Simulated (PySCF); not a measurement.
C2H6GaNO, neutral, multiplicity 1.

```xyz
11

Ga    -1.2151     0.2271     0.1429
H     -1.5478    -0.8176     1.2785
H     -1.8360     0.2401    -1.3172
O     -0.6433     1.8275     0.8277
H     -0.6451     2.5124     0.1357
C      3.2403    -1.4454    -0.6144
C      1.8689    -0.9876    -0.4848
N      0.7698    -0.6146    -0.3737
H      3.9302    -0.6980    -0.1745
H      3.4983    -1.5869    -1.6825
H      3.3713    -2.4088    -0.0828
```
Charge 0, spin multiplicity 1.

Geometry: PBE-D3(BJ)/def2-SVP. The structure was generated by enumeration; whether it is a known compound was not checked.

The numbers are results of PBE/pcSseg-1 (PySCF), not measurements. Non-relativistic, no solvent.

Problem. Give the absolute GIAO shielding of each atom: isotropic value and principal components (ppm). (Estimate from the structure and the level; the computed values follow.)

Solution. 
```json
[
 {"atom": "Ga1", "σ(iso)": "1425.4", "σ11": "1261.4", "σ22": "1496.6", "σ33": "1518.3", "span": "256.8"},
 {"atom": "H2", "σ(iso)": "26.5", "σ11": "20.3", "σ22": "22.5", "σ33": "36.5", "span": "16.2"},
 {"atom": "H3", "σ(iso)": "26.2", "σ11": "20.3", "σ22": "21.9", "σ33": "36.4", "span": "16.2"},
 {"atom": "O4", "σ(iso)": "272.5", "σ11": "198.4", "σ22": "284.6", "σ33": "334.5", "span": "136.1"},
 {"atom": "H5", "σ(iso)": "30.0", "σ11": "23.6", "σ22": "25.4", "σ33": "41.1", "span": "17.5"},
 {"atom": "C6", "σ(iso)": "176.9", "σ11": "167.5", "σ22": "167.9", "σ33": "195.2", "span": "27.7"},
 {"atom": "C7", "σ(iso)": "58.5", "σ11": "-49.7", "σ22": "-44.7", "σ33": "269.9", "span": "319.6"},
 {"atom": "N8", "σ(iso)": "0.1", "σ11": "-160.2", "σ22": "-157.4", "σ33": "318.0", "span": "478.2"},
 {"atom": "H9", "σ(iso)": "28.8", "σ11": "24.2", "σ22": "27.0", "σ33": "35.1", "span": "10.9"},
 {"atom": "H10", "σ(iso)": "28.9", "σ11": "24.3", "σ22": "26.9", "σ33": "35.5", "span": "11.1"},
 {"atom": "H11", "σ(iso)": "28.8", "σ11": "24.3", "σ22": "26.9", "σ33": "35.3", "span": "11.1"}
]
```
